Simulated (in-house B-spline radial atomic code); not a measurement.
RPA and G0W0 for Og³⁺, [Rn] 5f14 6d10 7s2 7p3, highest spin, as one setting changes: the share of exact exchange in the PBE hybrid start. A dash marks a level of low quasi-particle weight. Computed with a B-spline radial code for spherical atoms: all electrons, scalar-relativistic (spin-free one-electron X2C), finite nucleus, each spin shell either full or empty, empty states to l = 9 with an (l + 1/2)⁻⁴ tail; G0W0 by contour deformation at full frequency.

The configuration is carried over from the isoelectronic series.

Without the two-electron picture change, the correlation of inner shells comes somewhat too large for so heavy an element.

Spin-orbit coupling, left out, splits p levels strongly here.

```
share of exact exchange in the PBE hybrid start  mean-field level (eV)  G0W0 level (eV)  RPA correlation (Eh)
                                              0                 -33.19     7p up -38.35               -11.508
                                            0.1                 -33.73     7p up -38.38               -11.443
                                            0.2                 -34.28     7p up -38.40               -11.379
                                            0.3                      ?                ?                     ?
                                            0.4                 -35.38     7p up -38.42               -11.256
                                            0.5                 -35.93     7p up -38.43               -11.196
                                            0.6                 -36.49     7p up -38.44               -11.137
                                            0.7                 -37.04     7p up -38.44                -11.08
                                            0.8                      ?                ?                     ?
                                            0.9                 -38.16     7p up -38.44               -10.968
                                              1                 -38.72     7p up -38.44               -10.914
```

Q: What belongs in the row for 0.3?

A: mean-field level (eV): -34.83; G0W0 level (eV): 7p up -38.41; RPA correlation (Eh): -11.317.

Q: What belongs in the row for 0.8?

A: mean-field level (eV): -37.60; G0W0 level (eV): 7p up -38.44; RPA correlation (Eh): -11.024.

Q: At what share of exact exchange does G0W0 leave the highest level unchanged?

A: Near 0.95, where the shift changes sign (-0.283 eV at 0.9, +0.278 eV at 1).

Run times: 6 timed runs behind this took 24 to 25 s of wall time each (median 24 s), on one thread (processor not recorded).
